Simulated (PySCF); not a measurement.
Highest harmonic wavenumber (cm⁻¹) of eight silicon and germanium compounds: PBE-D3(BJ) beside B3LYP-D3(BJ), computed with PySCF for isolated molecules in the bases named; differences from unrounded values. The eight are the first of their class met in an unordered collection, after screening for sound electronic states; none was chosen by its value. Each level has its own optimised geometry.

```tsv
molecule	basis	B3LYP-D3(BJ)	PBE-D3(BJ)	difference
Si(OH)2(SH)2 (H4O2S2Si), SMILES S[Si](S)(O)O	def2-SVP	3874	?	?
C₂H₈O₂Si, SMILES O[Si@H](CO)C	def2-SVP	3887	3783	-104
C4H7ClSi, SMILES [SiH3][C@@H]1C=C(Cl)C1	def2-SVP	3221	3158	-63
Si(Cl)(Me)(OH)2 (CH₅ClO₂Si), SMILES C[Si](O)(O)Cl	def2-SVP	3885	?	?
Si(F)(H)2(OAc) (C₂H₅FO₂Si), SMILES O=C(C)O[SiH2]F	def2-SVP	3182	?	?
Ge(Cl)2(Me)(OH) (CH4Cl2GeO), SMILES [CH3][Ge]([OH])([Cl])[Cl]	def2-SVP	3834	3723	-111
C2H5ClOSi, SMILES C=CO[SiH2]Cl	def2-SVP	3268	3210	-57
C2H7NSi2, SMILES C[Si@@H]1N=C[SiH2]1	def2-SVP	3131	3087	-45
```

Question: What belongs in the gaps? (The exact figures need the calculation; the answer reports its results.)

Answer: 
- Si(F)(H)2(OAc) (C₂H₅FO₂Si), SMILES O=C(C)O[SiH2]F, PBE-D3(BJ): 3131
- Si(F)(H)2(OAc) (C₂H₅FO₂Si), SMILES O=C(C)O[SiH2]F, difference: -52
- Si(Cl)(Me)(OH)2 (CH₅ClO₂Si), SMILES C[Si](O)(O)Cl, PBE-D3(BJ): 3772
- Si(Cl)(Me)(OH)2 (CH₅ClO₂Si), SMILES C[Si](O)(O)Cl, difference: -112
- Si(OH)2(SH)2 (H4O2S2Si), SMILES S[Si](S)(O)O, PBE-D3(BJ): 3762
- Si(OH)2(SH)2 (H4O2S2Si), SMILES S[Si](S)(O)O, difference: -112

PBE-D3(BJ) lies below B3LYP-D3(BJ) in 8 and above it in 0 of the eight; the mean signed difference is -82 and the largest -112 cm⁻¹.
